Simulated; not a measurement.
# Cost against result

Saddle point of CH₆GaNO, singlet (CH₆GaNO ([CH3][Ga]([NH2])[OH]) → CH₃GaO ([CH3][Ga][O]) + NH₃ (still joined by a long Ga–N bond); bonds formed: N2–H4; bonds broken: O3–H4; bonds weakened to dative contacts: Ga1–N2), PBE0-D4/def2-TZVP structure:

Ga1  (-0.271, -0.515, -0.296)
N2  (-0.274, 1.464, -0.850)
O3  (-1.182, -0.591, -1.754)
H4  (-0.874, 0.751, -1.626)
C5  (0.593, -1.202, 1.295)
H6  (-0.834, 2.155, -0.365)
H7  (0.552, 1.919, -1.218)
H8  (0.446, -2.278, 1.381)
H9  (0.180, -0.713, 2.179)
H10  (1.663, -0.990, 1.254)
(Å)

Barriers are electronic and count from the start structure reached by relaxing down the imaginary mode.

Basis: as named in each row; cores frozen in the correlated methods. Filled d shells of the heavier atoms are correlated. The def2 sets are not built for correlating such inner shells, so the correlated values are less sure here. B3LYP uses VWN-RPA correlation. Extrapolation: Hartree–Fock as exp(−7.88 √X), correlation as X^−2.97.

Times are rough, for one single point on 4 threads of a shared host (Arm Neoverse V1).

The estimate by CCSD(T) at an estimated basis limit (MP2 extrapolated from triple and quadruple zeta, plus CCSD(T) − MP2 in triple zeta) is 190.8 kJ/mol.

| method | basis | time (s) | barrier (kJ/mol) | method less estimate |
| --- | --- | --- | --- | --- |
| HF | STO-3G | under 1 | 271.2 | 80.4 |
| SPW92 | def2-SVP | under 1 | 125.7 | -65.1 |
| PBE-D4 | def2-SVP | under 1 | 137.9 | -52.9 |
| PBE-D4 | STO-3G | under 1 | 47.6 | -143.2 |
| B3LYP-D4 | 6-31G | under 1 | 168.7 | -22.1 |
| PBE0-D4 | def2-SVP | 1 | 170.2 | -20.6 |
| SPW92 | def2-TZVPP | 1 | 139.2 | -51.6 |
| PBE-D4 | def2-TZVPP | 2 | 150.6 | -40.2 |
| BLYP-D4 | def2-TZVPP | 2 | 157.9 | -32.9 |
| BHLYP-D4 | def2-TZVPP | 2 | 212.8 | 22.0 |
| B3LYP-D4 | def2-TZVPP | 2 | 181.0 | -9.7 |
| PBE0-D4 | def2-TZVPP | 3 | 179.6 | -11.2 |
| CAM-B3LYP-D4 | def2-TZVPP | 3 | 191.0 | 0.2 |
| r2SCAN-D4 | def2-TZVPP | 4 | 171.2 | -19.6 |
| r2SCAN0-D4 | def2-TZVPP | 4 | 192.1 | 1.3 |
| wB97M-V | def2-SVP | 5 | 180.8 | -10.0 |
| B2PLYP | def2-TZVPP | 5 | 179.9 | -10.9 |
| PBE-QIDH | def2-TZVPP | 5 | 190.3 | -0.5 |
| CCSD(T) | def2-SVP | 6 | 183.4 | -7.4 |
| RPA on PBE | def2-TZVPP | 6 | 179.2 | -11.6 |
| wB97X-V | def2-TZVPP | 7 | 193.9 | 3.1 |
| B97M-V | def2-TZVPP | 8 | 182.0 | -8.7 |
| wB97M-V | def2-TZVPP | 8 | 190.9 | 0.1 |
| MP2 | def2-QZVPP | 21 | 180.9 | -9.9 |
| CCSD(T) | def2-TZVPP | 140 | 188.0 | -2.8 |

All methods are single points on the PBE0-D4 structures.

No T1 diagnostic of these runs exceeds 0.022.

Labels in which every atom is bracketed show which atoms are joined, not bond orders.
